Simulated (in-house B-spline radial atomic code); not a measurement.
The outermost shell (largest non-relativistic mean radius) with and without relativity; Dirac values are averaged over j. Computed with a radial B-spline atomic code at the basis-set limit: non-relativistic Hartree-Fock and Dirac-Hartree-Fock, averages of the configuration (point nuclei without relativity, finite nuclei with it).

For ions that NIST doesn't list, the configuration is carried over from the isoelectronic series.

```tsv
ion	configuration	outermost shell	radius non-relativistic (bohr)	radius Dirac (bohr)	radius change (%)	level non-relativistic (eV)	level Dirac (eV)	spin-orbit splitting (eV)
Ti4+	[Ne] 3s2 3p6	3p	1.0334	1.0316	-0.17586	-99.343	-99.421	0.77194
Mo4+	[Kr] 4d2	4d	1.5098	1.5218	0.79464	-53.553	-52.937	0.28683
I4+	[Kr] 4d10 5s2 5p1	5p	2.082	2.0573	-1.1857	-49.341	-49.744	1.527
Hf4+	[Xe] 4f14	5p	1.3599	1.3119	-3.5334	-80.617	-83.6	8.5809
Pb4+	[Xe] 4f14 5d10	5d	1.24	1.2522	0.98289	-71.512	-69.678	2.8628
Th4+	[Xe] 4f14 5d10 6s2 6p6	6p	1.8769	1.8076	-3.6923	-59.266	-61.178	9.0892
Pa4+	[Rn] 5f1	6p	1.84	1.7646	-4.0965	-60.596	-62.997	9.8771
Cn4+	[Rn] 5f14 6d6 7s2	7s	2.5322	2.0629	-18.534	-42.754	-54.095	-
Mc4+	[Rn] 5f14 6d10 7s1	7s	2.4617	1.924	-21.84	-43.788	-58.832	-
```

Run times: 18 timed runs behind this took 0.04 to 2.4 s of wall time each (median 0.51 s), on one thread (processor not recorded).
